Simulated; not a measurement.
Relaxation of BH7O3Si (12 atoms, charge 0, multiplicity 1), to a largest force component of 0.03 eV/Å in at most 50 steps.

These are results of RKS r2SCAN-D4/def2-SVP, not measurements.

```xyz
12
Properties=species:S:1:pos:R:3
B -0.038 -0.242 -0.120
O -0.633 -0.946 0.928
H -1.575 -1.091 0.767
O 1.314 -0.140 -0.155
H 1.726 -0.562 0.613
H -0.681 0.177 -1.049
O -0.433 1.843 1.406
Si 0.995 2.423 2.077
H 1.977 1.325 2.356
H 1.565 3.390 1.102
H 0.718 3.115 3.378
H -0.789 1.048 1.867
```

Task: Where does it end, and by what steps?

Result: The run ended unconverged. The force dipped under the threshold on the way, but the program's further checks kept it going. After 49 steps the energy has fallen by 0.294 eV; H9 moved furthest, 1.90 Å.

```csv
step,energy less start (eV),largest force component (eV/Å),accepted
0,0.0000,0.608,yes
2,-0.0322,0.248,yes
4,-0.0435,0.137,yes
6,-0.0526,0.377,yes
8,-0.0466,0.211,no
10,-0.0621,0.234,yes
12,-0.0707,0.137,yes
14,-0.0762,0.432,yes
16,-0.0855,0.078,yes
18,-0.0924,0.201,yes
20,-0.1028,0.087,yes
22,-0.1040,0.062,yes
24,-0.1063,0.134,yes
26,-0.1095,0.036,yes
28,-0.1114,0.065,yes
30,-0.1118,0.199,no
32,-0.1158,0.081,yes
34,-0.1188,0.206,yes
36,-0.1255,0.145,yes
38,-0.1377,0.248,yes
40,-0.1828,0.639,yes
42,-0.2162,0.850,no
44,-0.2824,0.081,yes
46,-0.2884,0.168,yes
48,-0.2940,0.103,yes
49,-0.2928,0.329,no
```

```xyz
12
Properties=species:S:1:pos:R:3
B 0.017 -0.863 -0.142
O -0.917 0.141 0.087
H -1.610 0.178 -0.582
O 1.015 -1.038 0.738
H 0.963 -0.396 1.478
H -0.078 -1.581 -1.112
O 0.270 1.128 2.299
Si 1.050 2.612 2.206
H 1.964 2.678 1.021
H 0.056 3.727 2.093
H 1.849 2.761 3.453
H -0.433 0.993 1.632
```

Time of the run: 47 s on 4 threads of Intel(R) Xeon(R) 6975P-C (Granite Rapids), on a shared host, peak memory 0.2 GiB.
